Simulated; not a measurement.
ClFH3NOSi, SMILES `N[Si](O)(F)Cl`. Charge 0, multiplicity 1.

```tsv
atom	x (Å)	y (Å)	z (Å)
N1	0.735	0.966	0.025
Si2	-0.500	-0.179	-0.068
O3	-0.136	-1.528	0.755
F4	-1.881	0.274	0.561
Cl5	-0.844	-0.512	-2.050
H6	0.830	1.678	-0.680
H7	1.103	1.259	0.916
H8	0.694	-1.957	0.542
```

(1) What are the harmonic wavenumbers in cm⁻¹ at PBE0-D4/def2-TZVP (finite differences of forces, unscaled)? (Best estimate.)

(2) Is this a minimum?

(3) Give the ideal-gas thermochemistry at 298.15 K and 1 bar (rigid rotor, harmonic oscillator; point group C1, symmetry number 1).

## Answers

(1) Computed: 175, 192, 241, 302, 318, 337, 383, 397, 546, 806, 829, 868, 978, 991, 1577, 3613, 3711, 3929.

(2) Yes, all 18 modes are real.

(3) Zero-point energy 120.8 kJ/mol; H(298) − E = 141.2 kJ/mol; entropy 338.4 J/(mol·K), of which translation 168.1, rotation 113.2, vibration 57.1; G(298) − E = 40.3 kJ/mol.

Wall times of runs on this molecule (8 atoms): PBE0-D4/def2-TZVP relaxation, 59 s; PBE0-D4/def2-TZVP vibrational analysis, 2 min. They ran on 4 threads of AMD EPYC 7R43. The hosts were shared with other jobs. The program was a development build.
